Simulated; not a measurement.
Family: M@Si12 hexagonal prisms. Gas-phase values, no solvent. Each species was relaxed from one start; no search for lower structures was made at this level. Multiplicities of some members were assumed. In the def2 sets, heavy atoms carry core potentials.

Calculation: B3LYP-D3(BJ)/def2-TZVP // r2SCAN-D4/def2-SVP. B3LYP has the VWN-RPA correlation part, as in Gaussian. Mulliken charges depend strongly on the basis set and are not physical charges; Löwdin analysis of the same densities makes the central atom negative in all six clusters.

```csv
species,charge on the central atom (Mulliken) (e),coordination number,mean distance from the central atom to its bonded neighbours (Å)
M = W (W@Si12),[?],12,2.667
M = Ru (Ru@Si12),-0.21,12,2.627
M = Os (Os@Si12),1.32,12,2.640
M = V,[?],12,2.638
M = Nb,0.27,12,2.692
M = Ta,1.19,12,[?]
```

### Question
What belongs in the gaps?

### Answer

- M = W (W@Si12), charge on the central atom (Mulliken) (e): 1.24
- M = V, charge on the central atom (Mulliken) (e): 0.75
- M = Ta, mean distance from the central atom to its bonded neighbours (Å): 2.698
